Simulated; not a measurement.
Results of a calculation; reference values are marked as such.
Fractional charge and spin in the 6s shell of thorium: the spin-up occupation runs from 0 to 1 and the spin-down occupation from 0 to 1; the fullest corner is Th3+, [Xe] 4f14 5d10 5f(up 0.5, down 0.5) 6p6 6s(up 1, down 1). Level of theory: scalar-relativistic Kohn-Sham, LDA (Slater exchange, Perdew-Wang correlation), spin-polarised, spherical densities, point nucleus (a radial shooting solver on a logarithmic mesh with Libxc functionals). Energy (eV) minus the two flat planes that join the four corners (they meet along the diagonal where the two added fractions sum to one electron); zero is where a piecewise linear energy would lie.

down \ up,0,0.25,0.5,0.75,1
0,0.000,-1.257,-1.671,-1.250,0.000
0.25,-1.257,-1.623,-1.156,0.139,-1.203
0.5,-1.671,-1.156,0.185,-1.112,-1.598
0.75,-1.250,0.139,-1.112,-1.553,-1.194
1,0.000,-1.203,-1.598,-1.194,0.000

Corners above the fullest one (they belong to Th4+ and the next ion): (up 1, down 0) 71.785 eV, (up 0, down 1) 71.785 eV, (up 0, down 0) 157.39 eV. With half an added electron in each spin the energy lies 0.185 eV from the planes, and with half an added electron in spin up alone -1.671 eV. The planes are only a guide here: the flat-plane condition holds for ground states with one frontier orbital, while this shell lies below other occupied shells, so the corners above the fullest one are inner-hole states and not the ground states of those ions.

Cost: 15 timed runs behind this took 0.25 to 0.28 s of wall time each (median 0.26 s), on one thread (processor not recorded).
